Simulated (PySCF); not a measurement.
The PySCF input, for a C4H5 radical whose C3–H8 bond is stretched far beyond its normal length:
```python
from pyscf import gto, scf, mcscf, mrpt
import numpy

mol = gto.M(
    atom='''
C    -0.004161    0.006410    0.418625
C    -0.002093   -0.803829   -0.823336
C     0.018426    0.691366   -0.931558
C    -0.016515    0.039816    1.679741
H    -0.913340   -1.326673   -1.078227
H     0.900249   -1.350230   -1.059838
H     0.937302    1.183945   -1.212994
H    -2.141283    1.930253   -1.651263
H    -0.016700    0.682813    2.521659
''',
    basis='6-31g*',
    charge=0,
    spin=1,
    verbose=4,
)

mf = scf.ROHF(mol)
mf.kernel()
mc = mcscf.CASCI(mf, 4, 5)
mc.fix_spin_(ss=0.75)
mc.kernel()
occ = numpy.linalg.eigvalsh(mc.fcisolver.make_rdm1(mc.ci, mc.ncas, mc.nelecas))[::-1]
ss = mc.fcisolver.spin_square(mc.ci, mc.ncas, mc.nelecas)[0]
print('natural occupations', occ.round(4), ' <S^2>', round(ss, 4))
e2 = mrpt.NEVPT(mc).kernel()
print('E(NEVPT2) = %.10f' % (mc.e_tot + e2))
```

### Question
What does this run give for the natural occupations of the active orbitals, SCF-reference dipole moment, SCF-reference Mulliken (on the basis functions themselves) charges in atom order, NEVPT2 correction?

### Answer

natural occupations of the active orbitals: 1.99, 1.58, 1.01, 0.42
SCF-reference dipole moment: 2.60 D
SCF-reference Mulliken (on the basis functions themselves) charges in atom order: C1 0.03, C2 -0.36, C3 -0.18, C4 -0.28, H5 0.24, H6 0.20, H7 0.21, H8 -0.14, H9 0.27
NEVPT2 correction: -0.5158 Eh

These values belong to the state on which the SCF converged, which isn't shown to be the lowest.
